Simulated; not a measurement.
Reaction (redistribution): `N[SiH2][SiH2]CO` + `NC(F)[SiH3]` → `N[SiH2]C(F)[SiH3]` + `N[SiH2]CO`

Isolated molecules relaxed with PBE0-D4/def2-TZVP; ΔE leaves out vibrations. CCSD(T)/CBS adds triple-zeta CCSD(T) − MP2 to the extrapolated MP2 energy (def2 sets, frozen cores). DFT in def2-TZVPP. B3LYP here is the variant with VWN-RPA as its local correlation; programs differ in this. One conformer a species, not always the lowest.

| level | ΔE (kcal/mol) | difference from CCSD(T)/CBS |
| --- | --- | --- |
| B3LYP-D4 | -20.6 | 1.4 |
| ωB97M-V | -22.7 | -0.7 |
| PBE | -15.8 | 6.2 |
| PBE0 | -17.6 | 4.4 |
| B3LYP | -19.6 | 2.4 |
| HF/def2-TZVPP | -22.1 | -0.1 |
| CCSD(T)/def2-TZVPP | -21.1 | 0.9 |
| HF/def2-QZVPP | -22.4 | -0.4 |
| SCS-MP2/def2-QZVPP | -23.4 | -1.4 |
| MP2/CBS(def2) | -24.1 | -2.1 |
| CCSD(T)/CBS | -22.0 | 0 |

Largest T1 diagnostic among the species: 0.012.

From PBE to PBE0 (25 % exact exchange), in def2-TZVPP and without D4, ΔE moves by −1.8 kcal/mol. The D4 term adds −1.0 kcal/mol with B3LYP and −0.5 kcal/mol with PBE0; it sums over pairs of atoms, weighted by their polarisabilities, and B3LYP, whose exchange is more repulsive, gets the larger term.

CCSD(T)/CBS has its own doubt, a few kJ/mol and more with outer-core shells, so smaller differences from it don't rank the levels.

Wall-clock times of runs on species here (10 to 14 atoms): PBE0-D4/def2-TZVPP single point (4 runs), 1.7 to 4.2 s each; CCSD(T)/def2-TZVPP single point (4 runs), 2.1 to 7.9 min each. They ran on 2 to 4 threads of AMD EPYC 9R45 or Arm Neoverse V1. The hosts were shared with other jobs. The program was a development build.
